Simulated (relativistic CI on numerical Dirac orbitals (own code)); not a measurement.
**Sensitivity of the levels of Lr⁴³⁺ to α and to the nuclear radius**

Calculated at this level of theory: Dirac-Coulomb-Breit CI, separate exchange-only KLI orbitals for each configuration, derivatives by finite differences, unscaled Slater integrals, QED left out (own radial code, finite nucleus).

Configurations in the expansion (outside the closed core [Kr]): 4d10.4f14, 4d10.4f13.5s, 4d10.4f12.5s2, 4d10.4f13.5p, 4d10.4f12.5s.5p, 4d10.4f13.5d, 4d10.4f12.5p2, 4d9.4f14.5s. Levels of other configurations are missing.

With x = (α/α₀)² − 1 an excitation energy changes as ω = ω₀ + qx; K = 2q/ω₀ is the relative enhancement. Terms are leading LS components, so labels can repeat. The field-shift factor is F = δν/δ⟨r²⟩ for the transition from the lowest level.

Lowest level 4d10.4f14 1S_0.

| Level | ω₀ (cm⁻¹) | q (cm⁻¹) | F (GHz/fm²) |
| --- | --- | --- | --- |
| 4d10.4f13.5s 3F°_4 | 2397287 | -2.941e+06 | 13300 |
| 4d10.4f13.5s 1F°_3 | 2406430 | -2.935e+06 | 13300 |
| 4d10.4f13.5s 3F°_2 | 2583806 | -2.769e+06 | 13300 |
| 4d10.4f13.5s 3F°_3 | 2590593 | -2.766e+06 | 13300 |
| 4d10.4f13.5p 3D_3 | 3158534 | -2.726e+06 | 2390 |
| 4d10.4f13.5p 3G_4 | 3165468 | -2.724e+06 | 2370 |
| 4d10.4f13.5p 3G_3 | 3346425 | -2.556e+06 | 2420 |
| 4d10.4f13.5p 3F_2 | 3358666 | -2.547e+06 | 2420 |
| 4d10.4f13.5p 3G_5 | 4457371 | -694900 | 317 |
| 4d10.4f13.5p 1D_2 | 4458638 | -697100 | 348 |
| 4d10.4f13.5p 1F_3 | 4473105 | -697000 | 335 |
| 4d10.4f13.5p 3F_4 | 4488887 | -692800 | 318 |
| 4d10.4f13.5p 3D_1 | 4626844 | -525700 | 377 |
| 4d10.4f13.5p 3G_4 | 4650398 | -523000 | 356 |
| 4d10.4f13.5p 3F_2 | 4659947 | -524700 | 366 |
| 4d10.4f13.5p 3F_3 | 4672596 | -522200 | 358 |
| 4d10.4f12.5s2 3H_6 | 4883793 | -5.923e+06 | 26700 |
| 4d10.4f12.5s2 3F_4 | 4900073 | -5.924e+06 | 26700 |
| 4d10.4f12.5s2 1D_2 | 4958543 | -5.92e+06 | 26700 |
| 4d10.4f12.5s2 3P_0 | 5053790 | -5.912e+06 | 26700 |
| 4d10.4f12.5s2 3H_5 | 5063473 | -5.752e+06 | 26700 |
| 4d10.4f12.5s2 1G_4 | 5083351 | -5.751e+06 | 26700 |
| 4d10.4f12.5s2 3F_3 | 5088570 | -5.751e+06 | 26700 |

At this charge energies of transitions that change n are usually good to better than 1 %, and those within a shell (Δn = 0) to a few per cent.

**Question.** Which transition from the lowest level has the largest |K|?

**Answer.** 4d10.4f13.5s 3F°_4 at 2397287 cm⁻¹, K = -2.45.
